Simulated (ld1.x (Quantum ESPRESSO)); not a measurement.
**curium (Cm) ultrasoft: all-electron and pseudo phase curves**

| Item | Value |
| --- | --- |
| Element | Cm |
| Generator | ld1.x (Quantum ESPRESSO) 7.5 |
| Type | ultrasoft |
| Functional | PBEsol |
| Relativity | scalar-relativistic |
| Frozen core | [Xe] 4f14 5d10 |
| Valence charge | 18 |
| Reference configuration | 5f7 6s2 6p6 6d1 7s2 7p0 |
| Partial waves | 6s (bound): rcut 1.80, rcutus 2.00 bohr; 7s (bound): rcut 1.80, rcutus 2.00 bohr; 6p (bound): rcut 2.20, rcutus 2.85 bohr; 7p (bound, empty): rcut 2.20, rcutus 2.85 bohr; 6d (bound): rcut 3.55, rcutus 4.20 bohr; 6d channel at 0.2 Ry: rcut 3.55, rcutus 4.20 bohr; 5f (bound): rcut 1.15, rcutus 1.30 bohr; 5f channel at 1.25 Ry: rcut 1.15, rcutus 1.30 bohr |
| Local potential | all-electron potential smoothed inside 2.40 bohr (lloc = -1) |
| Core correction | a·sin(br)/r model core inside 0.95 bohr |
| Augmentation charge | PSQ, radius 1.15 bohr |

The phase is arctan(r·u′/u) with u = r·R(r), unwrapped; energies in Ry, scanned from -6 to 5 Ry. A pole is an energy at which the radial function vanishes at the test radius. The pseudo phase is shifted by a multiple of π to meet the all-electron one at the reference energy, and phase errors are pseudo minus all-electron; the curves can meet again beyond the range given. Levels narrower than the energy grid can be missing from the lists of poles.

```
channel  radius (bohr)  reference energy (Ry)  poles, all-electron      poles, pseudo  unbroken range about the reference energy with phases within 0.05 rad  phase error 1 Ry above the reference energy (rad)
      s           4.56                  -0.33           0.03, 2.77   0.03, 1.84, 2.60                                                              below 1.0                                             +0.004
      d           4.56                  -0.15           0.01, 2.05  -2.22, 0.00, 0.31                                                            -0.3 to 0.3                                             -2.030
      f           4.56                  -0.50    -0.49, 1.49, 4.05  -0.49, 1.49, 4.05                                                        the whole range                                             +0.000
```

The ghost test of this file was not conclusive. Its overlap operator is not positive definite in a basis up to 400 Ry (lowest eigenvalue s -1.33, p -0.20, d -1.03), so the file is unfit for use: the generalised eigenproblem breaks down once the basis is large enough, and its test numbers describe a broken file.

Phases in the s channel:

| E (Ry) | all-electron | pseudo |
| --- | --- | --- |
| -6.00 | 1.478 | 1.478 |
| -5.74 | 1.476 | 1.476 |
| -5.48 | 1.474 | 1.474 |
| -5.22 | 1.471 | 1.471 |
| -4.96 | 1.468 | 1.468 |
| -4.70 | 1.465 | 1.465 |
| -4.44 | 1.462 | 1.462 |
| -4.18 | 1.458 | 1.458 |
| -3.92 | 1.454 | 1.454 |
| -3.66 | 1.449 | 1.449 |
| -3.40 | 1.444 | 1.444 |
| -3.14 | 1.438 | 1.438 |
| -2.88 | 1.431 | 1.431 |
| -2.62 | 1.423 | 1.423 |
| -2.36 | 1.413 | 1.413 |
| -2.10 | 1.401 | 1.401 |
| -1.84 | 1.385 | 1.385 |
| -1.58 | 1.363 | 1.363 |
| -1.32 | 1.332 | 1.332 |
| -1.06 | 1.279 | 1.279 |
| -0.80 | 1.164 | 1.164 |
| -0.54 | 0.671 | 0.671 |
| -0.28 | -1.185 | -1.185 |
| -0.02 | -1.540 | -1.540 |
| 0.24 | -1.661 | -1.660 |
| 0.50 | -1.755 | -1.753 |
| 0.76 | -1.887 | -1.880 |
| 1.02 | -2.216 | -2.172 |
| 1.28 | -3.497 | -3.232 |
| 1.54 | -4.308 | -4.133 |
| 1.80 | -4.512 | -3.748 |
| 2.06 | -4.601 | -7.816 |
| 2.32 | -4.653 | -7.825 |
| 2.58 | -4.690 | -7.852 |
| 2.84 | -4.720 | -7.878 |
| 3.10 | -4.747 | -7.906 |
| 3.36 | -4.776 | -7.936 |
| 3.62 | -4.809 | -7.976 |
| 3.88 | -4.855 | -8.036 |
| 4.14 | -4.933 | -8.155 |
| 4.40 | -5.117 | -8.542 |
| 4.66 | -5.955 | -10.075 |
| 4.92 | -7.321 | -10.659 |

The calculation behind this took 2 s (wall time) on one thread (processor not recorded).
